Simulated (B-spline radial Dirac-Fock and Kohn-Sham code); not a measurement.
Electron momentum distribution of Rn⁷⁵⁺: Compton profiles

System: Rn⁷⁵⁺ in the configuration [Ne] 3s1.

Method: the impulse approximation on relativistic Hartree-Fock (Dirac-Fock) wave functions, averaged over the configuration. Computed with a B-spline atomic structure program. pz is in atomic units of momentum; subshell profiles are per electron, for a selection of subshells; open shells are spread over both j values by their weights.

| pz | J total | J 1s1/2 | J 2p1/2 | J 2p3/2 | J 3s1/2 |
| --- | --- | --- | --- | --- | --- |
| 0 | 0.2228 | 0.00823 | 0.0140 | 0.0161 | 0.0566 |
| 0.64 | 0.2224 | 0.00822 | 0.0140 | 0.0161 | 0.0562 |
| 0.92 | 0.2219 | 0.00822 | 0.0140 | 0.0161 | 0.0558 |
| 1.3 | 0.2209 | 0.00822 | 0.0140 | 0.0161 | 0.0550 |
| 1.9 | 0.2189 | 0.00822 | 0.0140 | 0.0161 | 0.0533 |
| 2.8 | 0.2145 | 0.00820 | 0.0140 | 0.0161 | 0.0498 |
| 4 | 0.2067 | 0.00818 | 0.0140 | 0.0161 | 0.0436 |
| 5.9 | 0.1916 | 0.00813 | 0.0139 | 0.0160 | 0.0323 |
| 8.5 | 0.1704 | 0.00803 | 0.0138 | 0.0158 | 0.0184 |
| 12 | 0.1471 | 0.00785 | 0.0135 | 0.0153 | 0.00800 |
| 18 | 0.1172 | 0.00742 | 0.0122 | 0.0132 | 0.00535 |
| 26 | 0.07950 | 0.00667 | 0.00928 | 0.00918 | 0.00366 |
| 37 | 0.04224 | 0.00548 | 0.00531 | 0.00448 | 0.000781 |
| 54 | 0.01782 | 0.00375 | 0.00189 | 0.00123 | 0.000186 |
| 78 | 0.006996 | 0.00202 | 0.000458 | 0.000215 | 0.000150 |
| 110 | 0.002597 | 0.000887 | 9.64e-05 | 3.07e-05 | 6.61e-05 |

J(0) = 0.2228. The 2p3/2 subshell gives the largest part, 29 %.

Mean momentum ⟨p⟩ by subshell (a.u.): 1s1/2 98.4, 2s1/2 35.7, 2p1/2 46.3, 2p3/2 38.9, 3s1/2 19.9.
